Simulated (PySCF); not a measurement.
Job file and geometry (Å, from GFN2-xTB) of an NMR shielding run on `CCO[C@H](CBr)O[SiH3]`, C$_{4}$H$_{11}$BrO$_{2}$Si, GIAO PBE0/pcSseg-1 NMR shielding, non-relativistic, gas phase (PySCF 2.14.0, density-fitted response routines); density fitting, a coarse starting grid and PySCF grid level 2 are the driver's defaults:

```
$ OMP_NUM_THREADS=1 python probes_run.py task.json out

{"job": {"kind": "nmr", "xc": "PBE0", "basis": "pcSseg-1"}, "charge": 0, "multiplicity": 1}
C     -2.099895    -1.388365     0.280076
C     -2.049033     0.024365    -0.287736
O     -0.889691     0.282478    -1.071762
C      0.237533     0.696717    -0.373842
C      1.242766     1.107138    -1.447940
Br     2.565324     2.306345    -0.741583
O      0.714319    -0.308604     0.437652
Si     2.043296    -0.422275     1.369675
H     -1.276116    -1.552830     0.968976
H     -2.028013    -2.112429    -0.527560
H     -3.041298    -1.530062     0.804881
H     -2.882280     0.183195    -0.978127
H     -2.110087     0.765057     0.521410
H     -0.016384     1.572468     0.261924
H      0.720701     1.624242    -2.250657
H      1.754215     0.226465    -1.832024
H      1.691434    -1.648047     2.067859
H      2.163248     0.748911     2.236753
H      3.250156    -0.565519     0.554563
```

Problem. Write the output of this run.

Solution. 
```
coarse grid: 72016 points
cycle   1  E = -3171.9258498625  dE = -2.690e-01  |g| = 1.078e+00  |ddm| = 3.837e+00
cycle   2  E = -3171.7772319572  dE =  1.486e-01  |g| = 1.288e+00  |ddm| = 1.577e+00
cycle   3  E = -3172.0511265499  dE = -2.739e-01  |g| = 2.377e-01  |ddm| = 1.189e+00
cycle   4  E = -3172.0600842330  dE = -8.958e-03  |g| = 5.378e-02  |ddm| = 1.881e-01
cycle   5  E = -3172.0605141364  dE = -4.299e-04  |g| = 1.691e-02  |ddm| = 4.727e-02
cycle   6  E = -3172.0605652293  dE = -5.109e-05  |g| = 5.148e-03  |ddm| = 1.489e-02
cycle   7  E = -3172.0605693405  dE = -4.111e-06  |g| = 1.339e-03  |ddm| = 4.538e-03
final grid: 151344 points
cycle   8  E = -3172.0604996961  dE =  1.934e-07  |g| = 1.850e-03  |ddm| = 3.246e-03
cycle   9  E = -3172.0604989289  dE =  7.672e-07  |g| = 2.788e-03  |ddm| = 3.311e-03
cycle  10  E = -3172.0605003449  dE = -1.416e-06  |g| = 2.288e-04  |ddm| = 2.031e-03
cycle  11  E = -3172.0605003559  dE = -1.093e-08  |g| = 1.959e-05  |ddm| = 1.784e-04
cycle  12  E = -3172.0605003560  dE = -7.549e-11  |g| = 5.681e-06  |ddm| = 2.134e-05
converged SCF energy = -3172.0605003560

GIAO shielding tensors (ppm)
atom      isotropic    diamagn.    paramagn.     s11        s22        s33       span
  0 C      166.697     248.201     -81.504    149.694    165.920    184.477     34.783
  1 C      113.981     243.842    -129.862     78.928     96.252    166.762     87.834
  2 O      224.702     399.917    -175.216    182.655    237.417    254.032     71.377
  3 C       78.748     237.526    -158.778     63.863     66.481    105.899     42.037
  4 C      139.787     247.369    -107.582    116.005    140.584    162.772     46.767
  5 Br    2406.592    3123.035    -716.443   2005.823   2268.928   2945.025    939.201
  6 O      274.312     402.390    -128.077    227.750    270.120    325.066     97.316
  7 Si     395.719     880.063    -484.345    362.459    368.186    456.511     94.052
  8 H       29.531      31.777      -2.246     23.544     31.060     33.988     10.444
  9 H       30.225      29.881       0.344     27.050     28.131     35.495      8.445
 10 H       30.952      28.260       2.692     26.961     27.561     38.335     11.374
 11 H       27.471      28.941      -1.470     21.979     27.296     33.138     11.160
 12 H       28.103      30.776      -2.673     23.674     28.177     32.458      8.784
 13 H       26.756      30.948      -4.192     23.547     28.139     28.581      5.033
 14 H       28.069      29.130      -1.061     20.473     28.836     34.897     14.423
 15 H       28.264      29.781      -1.518     22.970     27.750     34.071     11.100
 16 H       26.865      29.779      -2.913     22.414     25.640     32.543     10.129
 17 H       26.606      29.278      -2.671     23.254     25.369     31.196      7.942
 18 H       26.520      29.194      -2.674     22.279     26.160     31.120      8.841
```

Relativistic effects, spin–orbit coupling among them, are left out; they matter for Br and for the light atoms bonded to it.

Size and cost of the density-fitted run: 222 basis functions, 53 s wall time on 1 thread of an Arm Neoverse V2, shared host; peak memory 1.1 GiB.
